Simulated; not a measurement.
Geometry (Å), basis def2-TZVP:
```xyz
3

N      1.43020    -0.01488    -0.02091
P     -0.02080    -0.01824    -0.00619
H     -1.42787    -0.02142     0.00801
```

Output of a run of the program:

```
WARN dft: RAYON_NUM_THREADS=1 ignored (pool sized by the plan → 1); use --threads N
Functional definition: B3LYP
integrals: 0.01 GiB planned
481 factors; their error is unknown
mean field: 0.15 GiB planned
mean field evaluation 1: about -10754.6173 eV, gradient 1.1e2 eV
mean field evaluation 2: about -10607.9663 eV, gradient 1.9e2 eV
mean field evaluation 4: about -10783.2164 eV, gradient 7.5e0 eV
mean field evaluation 8: about -10783.3374 eV, gradient 1.0e-1 eV
mean field evaluation 16: about -10783.3473 eV, gradient 4.0e-5 eV
mean field -10783.34733560 eV, -396.2807053681 hartree, gradient 4.0e-5 eV, S^2 0.000000; 0 other end points of the search recorded, 0 dependent functions left out
the calculation of the forces begins
reference -10783.34751581 eV, -396.2807119907 hartree; 11, 11 occupied and 63, 63 virtual orbitals, 481 factors
relax step   1: F+E_penalty+E_count = -10783.41550838 eV  Δ(F+E_penalty+E_count) = +0.000e0 eV  max|allowed force component| = 2.424e0 eV/Å  Δτ_max = 0.0000 Å  (28 SCF iters, accepted)
these checks for a lower state are left out or cut short: starts, cluster_reference, orbital_swaps, neighbouring_geometries, increment
integrals: 0.01 GiB planned
481 factors; their error is unknown
mean field: 0.15 GiB planned
mean field -10783.38673062 eV, -396.2821531081 hartree, gradient 1.5e-5 eV, S^2 0.000000; 0 other end points of the search recorded, 0 dependent functions left out
the calculation of the forces begins
reference -10783.38691062 eV, -396.2821597230 hartree; 11, 11 occupied and 63, 63 virtual orbitals, 481 factors
relax step   2: F+E_penalty+E_count = -10783.45472283 eV  Δ(F+E_penalty+E_count) = -3.921e-2 eV  max|allowed force component| = 1.032e0 eV/Å  Δτ_max = 0.0187 Å  (29 SCF iters, accepted)
these checks for a lower state are left out or cut short: starts, cluster_reference, orbital_swaps, neighbouring_geometries, increment
integrals: 0.01 GiB planned
481 factors; their error is unknown
mean field: 0.15 GiB planned
mean field evaluation 32: about -10783.3960 eV, gradient 2.6e-5 eV
mean field -10783.39600968 eV, -396.2824941075 hartree, gradient 2.6e-5 eV, S^2 0.000000; 0 other end points of the search recorded, 0 dependent functions left out
the calculation of the forces begins
reference -10783.39618951 eV, -396.2825007160 hartree; 11, 11 occupied and 63, 63 virtual orbitals, 481 factors
relax step   3: F+E_penalty+E_count = -10783.46386781 eV  Δ(F+E_penalty+E_count) = -9.145e-3 eV  max|allowed force component| = 6.391e-2 eV/Å  Δτ_max = 0.0135 Å  (29 SCF iters, accepted)
these checks for a lower state are left out or cut short: starts, cluster_reference, orbital_swaps, neighbouring_geometries, increment
integrals: 0.01 GiB planned
481 factors; their error is unknown
mean field: 0.15 GiB planned
mean field -10783.39603846 eV, -396.2824951651 hartree, gradient 1.1e-5 eV, S^2 0.000000; 0 other end points of the search recorded, 0 dependent functions left out
the calculation of the forces begins
reference -10783.39621827 eV, -396.2825017729 hartree; 11, 11 occupied and 63, 63 virtual orbitals, 481 factors
relax step   4: F+E_penalty+E_count = -10783.46389201 eV  Δ(F+E_penalty+E_count) = -2.420e-5 eV  max|allowed force component| = 3.088e-2 eV/Å  Δτ_max = 0.0007 Å  (23 SCF iters, accepted)
these checks for a lower state are left out or cut short: starts, cluster_reference, orbital_swaps, neighbouring_geometries, increment
integrals: 0.01 GiB planned
481 factors; their error is unknown
mean field: 0.15 GiB planned
mean field -10783.39604960 eV, -396.2824955743 hartree, gradient 3.7e-5 eV, S^2 0.000000; 0 other end points of the search recorded, 0 dependent functions left out
the calculation of the forces begins
reference -10783.39622941 eV, -396.2825021823 hartree; 11, 11 occupied and 63, 63 virtual orbitals, 481 factors
relax step   5: F+E_penalty+E_count = -10783.46390037 eV  Δ(F+E_penalty+E_count) = -8.359e-6 eV  max|allowed force component| = 4.359e-4 eV/Å  Δτ_max = 0.0005 Å  (18 SCF iters, accepted)
integrals: 0.01 GiB planned
481 factors; their error is unknown
mean field: 0.15 GiB planned
mean field evaluation 64: about -10783.3960 eV, gradient 4.8e-5 eV
mean field -10783.39604960 eV, -396.2824955743 hartree, gradient 3.7e-5 eV, S^2 0.000000; 1 other end points of the search recorded, 0 dependent functions left out
the calculation of the forces begins
reference -10783.39622941 eV, -396.2825021823 hartree; 11, 11 occupied and 63, 63 virtual orbitals, 481 factors
Total energy: -10783.46408018 eV, -396.2849956522 hartree
Atom 0 at     1.462820    -0.014802    -0.021241 Å, force     0.000096     0.000003    -0.000004 eV/Å
Atom 1 at    -0.020595    -0.018238    -0.006192 Å, force     0.000339    -0.000005     0.000002 eV/Å
Atom 2 at    -1.460685    -0.021496     0.008336 Å, force    -0.000436     0.000002     0.000001 eV/Å
Dipole moment:    -0.993059    -0.002281     0.010054 e Å
```

**Question.** Write an input that produces this run.

**Answer.** This is not unique; one that fits is 
Input:
```yaml
crystal:
  periodic: [false, false, false]
  atoms:
    - {symbol: N, position_ang: [1.43020352, -0.01487771, -0.02091042]}
    - {symbol: P, position_ang: [-0.02079785, -0.01823623, -0.00619183]}
    - {symbol: H, position_ang: [-1.42786672, -0.02142203, 0.00800540]}
basis:
  gaussian:
    orbitals: def2-TZVP
hamiltonian:
  xc: b3lyp
  dispersion: d3bj
total_charge: 1
relax: {f_tol: 0.002, max_steps: 150}
```
